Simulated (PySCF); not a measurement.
F4S. Atoms are numbered in the order given.

```xyz
5

F      1.2335     0.0000     0.6222
S      0.0000     0.0000    -0.3903
F      0.0000    -1.6679    -0.2753
F      0.0000     1.6679    -0.2753
F     -1.2335     0.0000     0.6222
```

Geometry: TPSSh-D3(BJ)/def2-SVP.

Method: PBE/def2-TZVP (PySCF).

Atomic charges (e):

```tsv
atom	meta-Löwdin	IAO
F1	-0.35	-0.39
S2	1.58	1.75
F3	-0.44	-0.49
F4	-0.44	-0.49
F5	-0.35	-0.39
```

**Question.** Give the Mayer and Wiberg (Löwdin basis) orders of the bonds. (An estimate is asked for; the answer gives what the named calculation found.)

**Answer.** 
```
bond   Mayer  Wiberg
-----  -----  ------
F1–S2   1.12    1.59
S2–F3   0.98    1.47
S2–F4   0.98    1.47
S2–F5   1.12    1.59
```
